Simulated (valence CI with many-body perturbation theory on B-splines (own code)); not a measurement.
Fr24+: calculated level list

Method: valence CI with perturbative core correlation (CI+MBPT): three valence electrons over a frozen Dirac-Fock core [Kr] 4d10 4f14, radial functions for each j: 11 s, 11 p, 10 d, 8 f, 5 g, 2 h, with the one-electron correlation potential Σ1 (screened to all orders), the two-electron term Σ2, the three-electron term Σ3, Breit, model QED; selected single and double excitations, second order for the rest, scaled by the run's own slope (own B-spline code, finite nucleus).

No measured levels were compared; by estimate levels hold to about 250 cm⁻¹ or 0.2 % of their energy and the worst to 1 %, as in measured heavy ions of charge 2 to 7. The list stops below the first excitations out of the core.

Levels 1 to 6 of 6, with energies above the lowest level, (5s^2 5p1/2) J=1/2. "Leading %" is the weight of the configuration and term that name the level; weights of strongly mixed levels are sums over their largest components and can fall short, so below about 35 % the name and the second component can differ from the true leading terms, or belong to a minority configuration. In the jj column 3d3/2^4 stands for four electrons in 3d with j = 3/2. Lifetimes count E1, E2, E3, M1 and M2 decay at the calculated energies, and are blank where another channel may lead or the interval is too uncertain; long ones can be off by a factor of two.

```tsv
No.	Configuration	Term	J	E (eV)	Leading %	Lifetime	Second component	g	Leading jj
1	5s2 5p	2P°	1/2	0.00	100			0.663	5s^2 5p1/2 (100 %)
2	5s2 5p	2P°	3/2	47.59	99	1.81 μs		1.332	5s^2 5p3/2 (99 %)
3	5s 5p2	4P	1/2	56.26	58	62.8 ps	28 % 5s 5p2 2S	2.207	5s 5p1/2^2 (98 %)
4	5s 5p2	4P	3/2	96.93	91	392 ps	7 % 5s 5p2 2D	1.662	5s 5p1/2 5p3/2 (99 %)
5	5s 5p2	2D	5/2	101.46	57	133 ps	42 % 5s 5p2 4P	1.365	5s 5p1/2 5p3/2 (98 %)
6	5s 5p2	2D	3/2	107.51	65	5.90 ps	30 % 5s 5p2 2P	0.981	5s 5p1/2 5p3/2 (96 %)
```

The ionisation energy to 5s2 1S_0 of the next ion comes out as 707.62 eV (NIST: 720 ± 40 eV (theoretical)). All 6 levels together are meant to be complete up to 108.48 eV.

Timing: the calculation behind this took 87 s on one thread of AMD EPYC 7R43 (Zen 3). The host was shared, so the time is rough.
